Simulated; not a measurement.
Consider the redistribution: `[OH][GeH]([F])[CH2]Cl` + `N[CH2][GeH2][NH2]` → `N[CH2][GeH]([OH])[F]` + `[NH2][GeH2][CH2]Cl`.

Isolated molecules relaxed with PBE0-D4/def2-TZVP; ΔE leaves out vibrations. CCSD(T)/CBS adds triple-zeta CCSD(T) − MP2 to the extrapolated MP2 energy (def2 sets, frozen cores). DFT in def2-TZVPP. B3LYP here is the variant with VWN-RPA as its local correlation; programs differ in this. For Ge outer-core shells are correlated without core-valence functions, which leaves a few kJ/mol of doubt a bond. Scalar relativity is left out up to krypton. Each species was taken in one conformer, which may not be the lowest.

**Question.** Is it downhill or uphill in electronic energy at CCSD(T)/CBS, and by how much? (Estimate.)

**Answer.** Computed: Downhill: ΔE = -0.10 eV.

**Question.** What do these levels give: PBE-D4, r2SCAN-D4, PBE0-D4, ωB97X-V, ωB97M-V, B2PLYP, PBE, B3LYP, HF/def2-TZVPP, HF/def2-QZVPP, SCS-MP2/def2-QZVPP, CCSD/CBS(def2)? (An estimate is asked.)

**Answer.** The calculation gave: PBE-D4 -0.10, r2SCAN-D4 -0.11, PBE0-D4 -0.11, ωB97X-V -0.10, ωB97M-V -0.10, B2PLYP -0.10, PBE -0.10, B3LYP -0.10, HF/def2-TZVPP -0.10, HF/def2-QZVPP -0.10, SCS-MP2/def2-QZVPP -0.09, CCSD/CBS(def2) -0.10 eV.

Largest T1 diagnostic among the species: 0.011.

Wall-clock times of runs on species here (9 to 12 atoms): PBE-D4/def2-TZVPP single point (4 runs), 2.2 to 2.7 s each; CCSD(T)/def2-TZVPP single point (4 runs), 2.6 to 5.4 min each. They ran on 4 threads of Arm Neoverse V1 or Arm Neoverse V2. The hosts were shared, so the times are rough. The program was a development build.
